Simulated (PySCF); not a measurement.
Question: Give a PBE0-D3(BJ)/def2-SVP geometry of `C=C=CC(=O)OC` (methyl buta-2,3-dienoate).

Answer: 
```
atom  x, y, z in Å
C1     3.1952    0.4957    0.0964
C2     2.0144   -0.0221    0.2809
C3     0.8231   -0.5465    0.4652
C4    -0.3963    0.0637   -0.1153
O5    -0.4468    1.0630   -0.7832
O6    -1.4738   -0.6663    0.2096
C7    -2.7084   -0.1841   -0.2849
H8     3.5972    1.2443    0.7870
H9     3.8113    0.2039   -0.7606
H10    0.6971   -1.4578    1.0584
H11   -3.4783   -0.8738    0.0803
H12   -2.7090   -0.1615   -1.3851
H13   -2.9062    0.8355    0.0783
```

Any rigid rotation of these coordinates is as good. Atoms count from 1 in this order. The C–O distances run from 1.203 Å (C4=O5, drawn double) to 1.415 Å (O6–C7, drawn single), a spread of 0.212 Å. Of the pairs four or more bonds apart, O5···H13 is among the closest relative to their van der Waals radii: 2.62 Å, 96 % of the sum of Bondi's values. The 7 heavy atoms lie in one plane (0.004 Å rms). The 3 C–C bonds span 1.302 Å (C1=C2, drawn double) to 1.482 Å (C3–C4, drawn single), a spread of 0.180 Å.

Bonds between heavy atoms (Å): C1=C2 1.302, C2=C3 1.315, C3–C4 1.482, C4=O5 1.203, C4–O6 1.341, O6–C7 1.415.

Theory: PBE0-D3(BJ)/def2-SVP geometry optimisation, gas phase (PySCF 2.14.0).

Point group: Cs (every atom within 0.08 Å of its image). No PBE0-D3(BJ)/def2-SVP frequencies stand behind this structure, so it isn't proved a minimum. The numbers are those of one conformer (C2–C3–C4–O5 0°, C3–C4–O6–C7 180°).

Run time: the PBE0-D3(BJ)/def2-SVP geometry optimisation behind this (13 atoms in its input) took 86 s of wall time on one thread (processor not recorded).
